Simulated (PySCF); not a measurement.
Two species compared at the same levels of theory.

First species: CH7F2NSi2.
Geometry (GFN2-xTB, Å), atoms numbered from 1 in this order:
```xyz
13
CH7F2NSi2 angstrom
N      2.2900    0.5248    1.1841
Si     1.1369    0.6391   -0.0953
Si    -0.7025   -0.5050    0.7127
C     -2.0354   -0.4701   -0.6927
F     -1.5397   -1.0533   -1.8247
F     -2.3229    0.8205   -1.0384
H      3.1206    1.0920    1.1365
H      2.5266   -0.3772    1.5639
H      0.9362    2.0827   -0.2526
H      1.5997    0.1101   -1.3942
H     -1.4453    0.0437    1.8544
H     -0.5743   -1.9469    0.9791
H     -2.9942   -0.9599   -0.4795
```

Second species: CH12OSi4.
SMILES: `C[Si@H](O)[SiH]([SiH3])[SiH3]`

Levels: CAM-B3LYP/def2-SVPD for dipole moment, HOMO energy, LUMO energy, HOMO–LUMO gap, static isotropic polarisability and electronic spatial extent ⟨r²⟩ about the centre of nuclear charge; TDDFT CAM-B3LYP/def2-SVPD for lowest singlet excitation; TDA CAM-B3LYP/def2-SVPD for lowest triplet excitation (Tamm–Dancoff); GFN2-xTB for rotational constant A and rotational constant C. Geometries: GFN2-xTB. Each structure is a single optimised conformer of the isolated species, non-relativistic unless stated. Electronic properties by PySCF.

Dipoles, sizes and rotational constants follow the conformer. The torsions of the flexible species, by atom-mapped SMILES:
- `[NH2:1][SiH2:2][SiH2:3][CH:4]([F:5])[F:6]`: N1–Si2–Si3–C4 -178°, Si2–Si3–C4–F5 59°, H–N1–Si2–Si3 -169°, H–N1–Si2–Si3 53°
- `[CH3:1][Si@H:2]([OH:3])[SiH:4]([SiH3:5])[SiH3:6]`: C1–Si2–Si4–Si5 169°, H–O3–Si2–C1 53°

```json
{"property": "dipole moment", "column X": "2.75 D", "column Y": "1.92 D"}
{"property": "HOMO energy", "column X": "-8.98 eV", "column Y": "-9.12 eV"}
{"property": "LUMO energy", "column X": "0.20 eV", "column Y": "0.44 eV"}
{"property": "HOMO–LUMO gap", "column X": "9.18 eV", "column Y": "9.56 eV"}
{"property": "lowest singlet excitation", "column X": "5.77 eV", "column Y": "6.45 eV"}
{"property": "lowest triplet excitation (Tamm–Dancoff)", "column X": "5.41 eV", "column Y": "5.70 eV"}
{"property": "static isotropic polarisability", "column X": "77.8 au", "column Y": "133.9 au"}
{"property": "electronic spatial extent ⟨r²⟩ about the centre of nuclear charge", "column X": "1142 bohr²", "column Y": "1783 bohr²"}
{"property": "rotational constant A", "column X": "4.129 GHz", "column Y": "1.498 GHz"}
{"property": "rotational constant C", "column X": "1.055 GHz", "column Y": "0.702 GHz"}
```

Question: Which column belongs to which species?

Answer: Column X is the first species and column Y the second. The first has 13 atoms and 66 electrons, the second 18 and 82.

Question: How does each property change from the first species to the second?

Answer: dipole moment -0.83 D; HOMO energy -0.14 eV; LUMO energy +0.24 eV; HOMO–LUMO gap +0.38 eV; lowest singlet excitation +0.68 eV; lowest triplet excitation (Tamm–Dancoff) +0.29 eV; static isotropic polarisability +56.1 au; electronic spatial extent ⟨r²⟩ about the centre of nuclear charge +641 bohr²; rotational constant A -2.631 GHz; rotational constant C -0.353 GHz.

On the first: The dipole matches unit charges of opposite sign 0.57 Å apart (1 e·Å = 4.8032 D). The polarisability is 11.53 Å³ as a volume (1 au = 0.148185 Å³), or 1.18 au for each of the 66 electrons.

On the second: A dipole of 1.92 D is allowed in C1, and pure rotational transitions are dipole-allowed. The principal polarisabilities are 109.6, 140.3 and 151.7 au; their mean is the isotropic value.

Of two timed runs behind this (TDDFT CAM-B3LYP/def2-SVPD; inputs of 13 to 18 atoms), the shorter needed 34 s of wall time and the longer 77 s, on one thread of Arm Neoverse V1 or Arm Neoverse V2. The hosts were shared with other jobs.
